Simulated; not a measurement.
IRb (SMILES [Rb][I]), singlet, at a GFN2-xTB geometry (such geometries of metal compounds can be far from the true shape) (core potentials on I, Rb).

The input:
Input:
```yaml
crystal:
  periodic: [false, false, false]
  atoms:
    - {symbol: Rb, position_ang: [-0.00000000, -0.00000000, -1.91534858]}
    - {symbol: I, position_ang: [0.00000000, 0.00000000, 1.33713014]}
basis:
  gaussian:
    orbitals: def2-QZVP.json
hamiltonian:
  xc: hf
```
The basis file holds def2-QZVP in the JSON format of the Basis Set Exchange.

**Question.** What does this run give for the total energy, number of basis functions?

**Answer.** 
The total energy comes out as -320.5586 Eh and the number of basis functions is 131.
